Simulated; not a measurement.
Values are calculated unless marked as measured or tabulated.
All-electron atom: Os II in [Xe] 4f14 5d6 6s1 (the NIST ground configuration).

Code: a radial shooting solver on a logarithmic mesh with Libxc functionals. Model: non-relativistic Kohn-Sham, TPSS, spin-unpolarised, spherical densities, point nucleus; meta-GGA in the generalised Kohn-Sham scheme; relativity is left out, which matters for an element this heavy.

Energy parts (hartree):
total: -16293.7237
kinetic: 16289.6172
electron-nucleus: -38779.3313
Hartree: 6515.9916
exchange-correlation: -320.0012

Orbitals (lengths in bohr, moments of r in powers of bohr; <r^-3> diverges for s and p1/2; r(90%) holds 90 % of the orbital's charge):
| orbital | occ. | eigenvalue (hartree) | r(90%) | <r^-3> | <r^4> |
|---|---|---|---|---|---|
| 1s | 2 | -2478.924 | 0.0354 | - | 7.089e-07 |
| 2s | 2 | -410.2511 | 0.129 | - | 0.0001151 |
| 2p | 6 | -393.6057 | 0.115 | 15430 | 0.00007234 |
| 3s | 2 | -94.93884 | 0.310 | - | 0.003968 |
| 3p | 6 | -87.18472 | 0.302 | 3323 | 0.003533 |
| 3d | 10 | -72.77876 | 0.275 | 588.4 | 0.002385 |
| 4s | 2 | -19.75758 | 0.676 | - | 0.09125 |
| 4p | 6 | -16.46947 | 0.693 | 764.1 | 0.1000 |
| 4d | 10 | -10.47341 | 0.734 | 118.2 | 0.1243 |
| 5s | 2 | -3.02522 | 1.59 | - | 2.791 |
| 4f | 14 | -2.57642 | 0.879 | 23.96 | 0.2783 |
| 5p | 6 | -2.03854 | 1.77 | 116.7 | 4.282 |
| 5d | 6 | -0.56070 | 2.65 | 9.652 | 22.02 |
| 6s | 1 | -0.40659 | 4.52 | - | 178.9 |
| 6p | 0 | -0.24477 | 5.81 | 8.670 | 479.1 |

The highest occupied level is 6s at -11.064 eV. The density falls to 0.001 e/bohr^3 at r = 4.24 bohr.

The run behind this needed 0.15 s of wall time on one thread (processor not recorded).
